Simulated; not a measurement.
Neutral hafnium, configuration [Xe] 4f14 5d1.75 6s2 5f0.25 (fractional occupations, a model configuration).

Method: scalar-relativistic Kohn-Sham, LDA (Slater exchange, VWN5 correlation), spin-unpolarised, spherical densities, finite nucleus; Fermi nuclear charge, rms radius 5.347 fm; computed with a radial shooting solver on a logarithmic mesh with Libxc functionals.

Energy parts (eV):
| part | energy |
|---|---|
| total | -409998.03 |
| kinetic | 448962.95 |
| electron-nucleus | -1011411.27 |
| Hartree | 160573.36 |
| exchange-correlation | -8123.06 |

Orbitals (lengths in bohr, moments of r in powers of bohr; r(max) is where P^2 peaks):
orbital,occ.,eigenvalue (eV),<r^4>,<r^2>,r(max),<r>
1s,2,-65211.11,6.639e-07,0.0004958,0.01191,0.01900
2s,2,-11155.80,0.0001009,0.007651,0.06812,0.08043
2p,6,-9802.318,0.00007823,0.006288,0.05568,0.07174
3s,2,-2542.811,0.003745,0.04987,0.1923,0.2089
3p,6,-2138.283,0.003996,0.05047,0.1899,0.2087
3d,10,-1657.801,0.003098,0.04190,0.1546,0.1890
4s,2,-513.1079,0.08944,0.2480,0.4375,0.4685
4p,6,-380.2726,0.1192,0.2822,0.4583,0.4979
4d,10,-208.3831,0.1803,0.3328,0.4709,0.5354
4f,14,-18.9485,0.9708,0.5944,0.4537,0.6769
5s,2,-69.0605,3.125,1.448,1.014,1.134
5p,6,-37.6017,6.599,2.048,1.158,1.341
5d,1.75,-4.4981,105.3,7.001,1.684,2.385
5f,0.25,-0.1831,3238000,1640,38.27,39.50
6s,2,-6.6366,250.1,12.61,2.832,3.332

The highest occupied level is 5f at -0.183 eV. The electron density at the nucleus is 1.277e+06 e/bohr^3 (large components only). The density falls to 0.001 e/bohr^3 at r = 4.86 bohr.

The run behind this took 0.21 s of wall time on one thread (processor not recorded).
